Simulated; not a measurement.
Program: an electronic-structure code.

The input (input.yaml):

```yaml
accuracy: low
crystal:
  lattice:
    - [0.0, 5.43, 5.43]
    - [5.43, 0.0, 5.43]
    - [5.43, 5.43, 0.0]
  atoms:
    - { symbol: Si, position: [0.01804197, -0.02071708, 0.03909555] }
    - { symbol: Si, position: [0.19599807, 0.09942414, 0.10331403] }
    - { symbol: Si, position: [0.0065521, -0.00581306, 0.46774505] }
    - { symbol: Si, position: [0.10951968, 0.11909454, 0.62736979] }
    - { symbol: Si, position: [0.001232, 0.46867917, -0.03224293] }
    - { symbol: Si, position: [0.0886131, 0.62957608, 0.08538407] }
    - { symbol: Si, position: [0.03751422, 0.47793536, 0.43590527] }
    - { symbol: Si, position: [0.15218707, 0.61387301, 0.57442029] }
    - { symbol: Si, position: [0.59861463, -0.03381833, -0.01881857] }
    - { symbol: Si, position: [0.62554175, 0.16316874, 0.11482348] }
    - { symbol: Si, position: [0.4740559, -0.00892754, 0.47475295] }
    - { symbol: Si, position: [0.61846043, 0.08444406, 0.6137862] }
    - { symbol: Si, position: [0.45436526, 0.51998886, 0.00497996] }
    - { symbol: Si, position: [0.64712416, 0.61063051, 0.12129529] }
    - { symbol: Si, position: [0.51917865, 0.4622077, 0.51466454] }
    - { symbol: Si, position: [0.68494148, 0.5760972, 0.59390023] }
    - { symbol: B, position: [0.57424883, 0.76775861, 0.75673848], spin: 1.0 }
magnetization:
  spin_polarized: true
basis:
  ecutwfc: 420.0
kpoints:
  mp_grid: { grid: [2, 2, 2] }
hamiltonian:
  xc: pbe
  pseudopotentials: { kind: paw, paw: { folder: soft_1 } }
scf:
  occupations: { method: fermi_dirac, width: 0.05 }
  lower_state_search: "off"
  max_iter: 92
md:
  timestep: 1
  n_steps: 25
  ensemble: nvt_langevin
  temperature: 1680.0
  initial_velocities: maxwell_boltzmann
  seed: 282026
  friction: 0.05
  masses: [{ species: Si, mass: 0.0 }]
```

Run as:

```bash
$ dft run input.yaml --threads 1 --pin off --max-ram 3072MiB --backend cpu --events-out ev --progress --plain --runs-dir out
```

Question: What does the program answer?

Answer: The input was rejected before any iteration.

```
Error: invalid value for `md.masses[].mass`: must be finite and > 0; got 0 u
```

Timing: the PBE dynamics run behind this (17 atoms in its input) lasted 0.03 s of wall time on one thread of Arm Neoverse V1. The host was shared, so the time is rough. The program was a development build.
